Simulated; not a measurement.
Input (wB97M-V/def2-TZVPD):

Input:
```yaml
crystal:
  periodic: [false, false, false]
  atoms:
    - {symbol: N, position_ang: [0.00699676, -0.00216503, -1.71615934]}
    - {symbol: H, position_ang: [0.81714496, -0.48347954, -2.09539363]}
    - {symbol: H, position_ang: [-0.81214675, -0.46249635, -2.10206270]}
    - {symbol: H, position_ang: [0.02067820, 0.93803076, -2.10043413]}
    - {symbol: Li, position_ang: [-0.00135659, 0.00041977, 0.33274250]}
    - {symbol: F, position_ang: [-0.00784266, 0.00242678, 1.92364204]}
basis:
  gaussian:
    orbitals: def2-TZVPD
hamiltonian:
  xc: {name: wB97M-V}
output: {forces: true}
```

Output:

```
Functional definition: wB97M-V
integrals: 0.05 GiB planned
694 factors; their error is unknown
integrals: 0.08 GiB planned
284 factors; integrals over basis functions are off by at most 1.7e-5 eV
mean field: 0.45 GiB planned
mean field evaluation 1: about -4456.4482 eV, gradient 6.3e1 eV
mean field evaluation 2: about -4453.2273 eV, gradient 8.3e1 eV
mean field evaluation 4: about -4463.1980 eV, gradient 2.3e0 eV
mean field evaluation 8: about -4463.2073 eV, gradient 3.7e-2 eV
mean field -4463.20726200 eV, -164.0198416081 hartree, gradient 5.9e-5 eV, S^2 0.000000; 0 other end points of the search recorded, 0 dependent functions left out
the calculation of the forces begins
reference -4463.20731614 eV, -164.0198435974 hartree; 11, 11 occupied and 110, 110 virtual orbitals, 694 factors
Total energy: -4463.20731614 eV, -164.0198435974 hartree
Atom 0 at     0.006997    -0.002165    -1.716159 Å, force     0.000109    -0.000010    -0.047220 eV/Å
Atom 1 at     0.817145    -0.483480    -2.095394 Å, force    -0.045853     0.027270    -0.002768 eV/Å
Atom 2 at    -0.812147    -0.462496    -2.102063 Å, force     0.046625     0.026100    -0.002393 eV/Å
Atom 3 at     0.020678     0.938031    -2.100434 Å, force    -0.000664    -0.053425    -0.002485 eV/Å
Atom 4 at    -0.001357     0.000420     0.332742 Å, force     0.000482    -0.000148    -0.118982 eV/Å
Atom 5 at    -0.007843     0.002427     1.923642 Å, force    -0.000698     0.000213     0.173848 eV/Å
Dipole moment:     0.007523    -0.002328    -1.845428 e Å
```
